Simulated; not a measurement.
Cost and result up the ladder for trans-Mn(MeOH)2(malonaldehydate)2 (C8H14MnO6) (29 atoms). The state is a sextet with charge 0. Geometry: r2SCAN-D4/def2-SVP.

```xyz
29

Mn    0.0361   -0.1711   -0.1676
O    -2.1670   -0.1434   -0.5950
C    -2.6860    0.7848   -1.5436
H    -2.6150   -0.0370    0.2569
H    -3.7265    0.5346   -1.8112
H    -2.0499    0.7042   -2.4341
H    -2.6348    1.8215   -1.1694
O     2.0947    0.2145    0.6464
C     2.5421   -0.4756    1.8097
H     2.1983    1.1698    0.7636
H     3.6373   -0.3979    1.9174
H     2.2622   -1.5278    1.6708
H     2.0508   -0.0977    2.7221
O     0.2737   -0.2926   -2.2502
C     0.6143   -1.3141   -2.9090
C     0.9133   -2.5949   -2.4096
C     0.8716   -2.9435   -1.0474
O     0.5682   -2.2005   -0.0730
H     0.6893   -1.1900   -4.0137
H     1.1960   -3.3697   -3.1268
H     1.1358   -3.9983   -0.8041
O    -0.7678   -0.0786    1.8288
C    -0.9510    0.9504    2.5343
C    -0.7471    2.2938    2.1618
C    -0.2855    2.7105    0.8972
O     0.0381    1.9831   -0.0804
H    -1.3254    0.7859    3.5718
H    -0.9718    3.0672    2.9013
H    -0.1942    3.8127    0.7532
```

The program on 2 threads of AMD EPYC 7R13 on a shared host and a share (18 GiB) of an NVIDIA H100 80GB HBM3. Times are rough, and most runs start from the orbitals of an earlier one. PBE0-D4/def2-TZVP serves as the yardstick here, not as an exact answer. Differences are given only for rows in sets of like size (and for xTB, whose basis is part of the method), since another set adds its own error. Binding counts from free atoms at the same level (Mn sextet, O triplet, C triplet, H doublet; other spins of the atoms weren't run), without zero-point energy or a counterpoise term.

The 6-31G sets use Cartesian d functions. B3LYP takes the VWN-RPA correlation. HSE06 is defined as in plane-wave codes, on full-range PBE exchange. Correlated methods freeze 19 core orbitals; core or outer-core shells of Mn are correlated, in sets that lack core-valence functions. Single mean-field runs in def2-TZVP are fitted with def2-universal-jkfit.

Run but left out: HF/STO-3G (⟨S²⟩ 9.07, where a pure state has 8.75).

Correlated methods converge slowly with the basis.

```
                          level  functions  wall time
                       HF/6-31G        183      1.7 s
                 B3LYP-D4/6-31G        183        3 s
               PBE0-D4/def2-SVP        297      3.7 s
                PBE-D4/def2-SVP        297        4 s
             HSE06-D4/def2-TZVP        563      4.3 s
PBE0-D4/def2-TZVP (with forces)        563      4.5 s
            r2SCAN-D4/def2-TZVP        563      5.5 s
                  MP2/def2-TZVP        563        6 s
```

Task: Estimate what each level gives for the binding energy per atom (eV).

Result: 
```
                          level  binding energy per atom (eV)  difference from PBE0-D4/def2-TZVP (eV)
                       HF/6-31G                          2.82                                       –
                 B3LYP-D4/6-31G                          4.22                                       –
               PBE0-D4/def2-SVP                          4.45                                       –
                PBE-D4/def2-SVP                          4.59                                       –
             HSE06-D4/def2-TZVP                          4.38                                    0.00
PBE0-D4/def2-TZVP (with forces)                          4.38                                    0.00
            r2SCAN-D4/def2-TZVP                          4.39                                    0.02
                  MP2/def2-TZVP                          4.31                                   -0.07
```
